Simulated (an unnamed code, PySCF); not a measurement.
Process, species as SMILES: C1CN1 → C1C[N]1 + H atom (the H-N bond at the site shown breaks; other sites are not compared here)
Geometries: B3LYP-D3(BJ)/def2-TZVP minima from the unnamed code.

Wanted: bond dissociation energy (enthalpy at 298 K, with B3LYP-D3(BJ) rigid-rotor harmonic-oscillator terms from PySCF), in kcal/mol. Correlated levels leave the core frozen unless marked. Open shells are spin-unrestricted. Spin-orbit coupling is left out. Non-relativistic. CBS(X,Y): correlation extrapolated as X^-3; Hartree-Fock from the larger set. The bracket is a focal-point correction in the basis named.

```tsv
level	program	bond dissociation energy (kcal/mol)
SVWN5/def2-TZVPD	unnamed code	102.5
BP86-D4/def2-TZVPD	PySCF + dftd4	91.3
```

Question: What does RI-MP2/CBS(cc-pVTZ,cc-pVQZ)+[CCSD(T)-MP2]/cc-pVTZ (unnamed code) give?

Answer: 94.6 kcal/mol
